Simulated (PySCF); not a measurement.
C2H2, SMILES C#C. Heavy atoms are numbered as in [CH:1]#[CH:2]. Hydrogens are named by the atom that carries them.

Geometry optimised at PBE-D3(BJ)/def2-TZVPD.

Method: CAM-B3LYP/def2-TZVPD run with PySCF.

Mulliken values depend strongly on the basis, most of all with diffuse functions as here. ESP charges are fitted to the potential on shells at 1.4 to 2.0 van der Waals radii. Atomic charges (e), one atom of each kind:

```
atom     meta-Löwdin  Mulliken    IAO  ESP fit
-------  -----------  --------  -----  -------
C1 (CH)        -0.18     -0.27  -0.20    -0.29
H on C1         0.18      0.27   0.20     0.29
```
